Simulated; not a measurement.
Results of a calculation; reference values are marked as such.
Question: Md V, configuration [Rn] 5f11 (the NIST ground configuration). Level of theory: scalar-relativistic Kohn-Sham, LDA (Slater exchange, Perdew-Wang correlation), spin-polarised, spherical densities, finite nucleus; open shells are filled with parallel spins first (spin-orbit coupling, left out, can overturn this in heavy ions); Fermi nuclear charge, rms radius 5.89 fm (estimated from 0.836 A^(1/3) + 0.57 fm) (a radial shooting solver on a logarithmic mesh with Libxc functionals). Some entries of the table are withheld. Estimate them.

orbital,occ.,eigenvalue (hartree),<r^2> (bohr^2),r(max) (bohr)
1s down,1,-5371.075,0.0001990,0.006783
1s up,1,-5371.075,0.0001990,0.006783
2s up,1,-1043.695,0.002934,0.04157
2s down,1,-1043.693,0.002934,0.04157
2p up,3,-835.7722,0.002775,0.03661
2p down,3,-835.7711,0.002775,0.03661
3s up,1,-272.4470,0.01885,0.1185
3s down,1,-272.4296,0.01885,0.1185
3p up,3,-215.9324,0.02107,0.1237
3p down,3,-215.9140,0.02107,0.1237
3d up,5,-173.7223,0.01770,0.1016
3d down,5,-173.7072,0.01770,0.1016
4s up,1,-74.28199,0.08531,0.2627
4s down,1,-74.26920,0.08531,0.2628
4p up,3,-55.89030,0.1025,0.2856
4p down,3,-55.87839,0.1025,0.2856
4d up,5,-39.81926,0.1107,0.2880
4d down,5,-39.80609,0.1106,0.2880
4f up,7,-23.66184,0.1041,0.2455
4f down,7,-23.64366,0.1040,0.2456
5s up,1,-18.55179,0.3450,0.5329
5s down,1,-18.49961,0.3445,0.5326
5p up,3,-12.60779,0.4470,0.5979
5p down,3,-12.54451,0.4463,0.5974
5d up,5,-7.05802,0.5983,0.6653
5d down,5,-6.98800,0.5979,0.6647
6s up,1,-4.00226,1.599,(1)
6s down,1,-3.94611,1.611,(2)
6p up,3,-2.55243,2.446,(3)
6p down,3,-2.51297,2.479,(4)
5f up,7,-1.98045,1.178,0.7943
5f down,4,-1.91437,1.199,0.7942

Answer: 
(1) 6s up r(max) (bohr): 1.105
(2) 6s down r(max) (bohr): 1.107
(3) 6p up r(max) (bohr): 1.332
(4) 6p down r(max) (bohr): 1.338

Run time: the calculation behind this took 0.35 s of wall time on one thread (processor not recorded).
